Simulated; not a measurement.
Polarisability of neutral magnesium, [Ne] 3s2, at imaginary frequency. Calculated with a radial shooting solver on a logarithmic mesh with Libxc functionals: non-relativistic Kohn-Sham, PBE, spin-unpolarised, spherical densities, point nucleus. Response by self-consistent Sternheimer equations with the Hartree and adiabatic LDA kernel.

| w (hartree) | alpha1(iw) (bohr^3) | alpha2(iw) (bohr^5) |
|---|---|---|
| 0.00266 | 72.67 | 901.3 |
| 0.0143 | 72.11 | 897.4 |
| 0.0360 | 69.11 | 876.6 |
| 0.0697 | 60.93 | 815.3 |
| 0.118 | 46.93 | 693.3 |
| 0.186 | 31.09 | 520.6 |
| 0.280 | 18.31 | 342.8 |
| 0.413 | 10.04 | 201.7 |
| 0.605 | 5.327 | 108.6 |
| 0.892 | 2.798 | 54.34 |
| 1.35 | 1.475 | 25.22 |
| 2.12 | 0.7733 | 10.64 |
| 3.59 | 0.3764 | 3.887 |
| 6.94 | 0.1427 | 1.097 |
| 17.5 | 0.02961 | 0.1798 |

Static values: alpha1 = 72.69 bohr^3 (10.77 angstrom^3; uncoupled 124.6), alpha2 = 901.4 bohr^5, alpha3 = 17770 bohr^7. C6 = 640.0, C8 = 45680, triple-dipole C9 = 34530 atomic units. One-pole (London) frequency 4 C6 / (3 alpha1^2) = 0.161 hartree, against 0.173 for minus the highest occupied eigenvalue. Recommended static value: 71.2 bohr^3 (Schwerdtfeger and Nagle, 2023 table).

Timing: the calculation behind this took 0.44 s (wall time) on one thread (processor not recorded).
